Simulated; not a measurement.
Species: Rf III. Configuration: [Rn] 5f14 7s1 7p1 (not the ground configuration).

All-electron calculation, scalar-relativistic Kohn-Sham, PBE, spin-polarised, spherical densities, finite nucleus; open shells are filled with parallel spins first (spin-orbit coupling, left out, can overturn this in heavy ions); Fermi nuclear charge, rms radius 5.95 fm (estimated from 0.836 A^(1/3) + 0.57 fm). Program: a radial shooting solver on a logarithmic mesh with Libxc functionals.

Energy parts (eV):
total: -1046547.83
kinetic: 1308911.87
electron-nucleus: -2719082.23
Hartree: 379731.22
exchange-correlation: -16108.70

Orbitals (lengths in bohr, moments of r in powers of bohr; <r^-3> diverges for s and p1/2):
\begin{tabular}{lrrrrr}
orbital & occ. & eigenvalue (eV) & <r> & <r^-3> & <r^4> \\ \hline
1s up & 1 & -157665.9 & 0.01124 & - & 9.865e-08 \\
1s down & 1 & -157665.9 & 0.01124 & - & 9.865e-08 \\
2s up & 1 & -30999.78 & 0.04712 & - & 0.00001262 \\
2s down & 1 & -30999.77 & 0.04712 & - & 0.00001262 \\
2p up & 3 & -24432.70 & 0.04576 & 81660 & 0.00001338 \\
2p down & 3 & -24432.68 & 0.04576 & 81660 & 0.00001338 \\
3s up & 1 & -8138.701 & 0.1222 & - & 0.0004447 \\
3s down & 1 & -8138.693 & 0.1222 & - & 0.0004447 \\
3p up & 3 & -6363.916 & 0.1295 & 20810 & 0.0005948 \\
3p down & 3 & -6363.908 & 0.1295 & 20810 & 0.0005948 \\
3d up & 5 & -5109.965 & 0.1187 & 2028 & 0.0004697 \\
3d down & 5 & -5109.956 & 0.1187 & 2028 & 0.0004697 \\
4s up & 1 & -2232.763 & 0.2615 & - & 0.008482 \\
4s down & 1 & -2232.747 & 0.2615 & - & 0.008481 \\
4p up & 3 & -1656.263 & 0.2876 & 5831 & 0.01274 \\
4p down & 3 & -1656.245 & 0.2875 & 5831 & 0.01274 \\
4d up & 5 & -1178.276 & 0.2969 & 529.8 & 0.01556 \\
4d down & 5 & -1178.256 & 0.2969 & 529.8 & 0.01556 \\
4f up & 7 & -707.5950 & 0.2850 & 123.3 & 0.01512 \\
4f down & 7 & -707.5774 & 0.2850 & 123.3 & 0.01512 \\
5s up & 1 & -544.2156 & 0.5253 & - & 0.1325 \\
5s down & 1 & -544.1906 & 0.5253 & - & 0.1325 \\
5p up & 3 & -357.0861 & 0.5998 & 1556 & 0.2311 \\
5p down & 3 & -357.0621 & 0.5998 & 1556 & 0.2310 \\
5d up & 5 & -190.1452 & 0.6882 & 120.3 & 0.4317 \\
5d down & 5 & -190.1079 & 0.6881 & 120.3 & 0.4314 \\
5f up & 7 & -38.1445 & 0.9358 & 16.41 & 2.161 \\
5f down & 7 & -38.0425 & 0.9331 & 16.46 & 2.104 \\
6s up & 1 & -97.8731 & 1.139 & - & 2.997 \\
6s down & 1 & -97.7335 & 1.138 & - & 2.978 \\
6p up & 3 & -53.7570 & 1.440 & 246.0 & 8.092 \\
6p down & 3 & -53.4631 & 1.433 & 248.4 & 7.875 \\
7s up & 1 & -21.9926 & 2.806 & - & 109.2 \\
7s down & 0 & -20.5402 & 2.749 & - & 100.2 \\
7p up & 1 & -14.1839 & 3.645 & 33.95 & 310.9 \\
\end{tabular}

The highest occupied level is 7p up at -14.184 eV. The configuration is held as typed, so some empty levels lie below it. The electron density at the nucleus is 1.951e+07 e/bohr^3 (large components only). The spin density at the nucleus is 734.0 e/bohr^3 (1s 1.7, 2s 0.9, 3s 0.6, 4s -0.1, 5s 1.1, 6s -8.8, 7s 738.5). Summed over all electrons, <r^2> = 66.77 bohr^2, which gives a Langevin (diamagnetic) susceptibility term of -52.9 x 10^-6 cm^3/mol.

Run time: the run behind this took 0.53 s on one thread (processor not recorded).
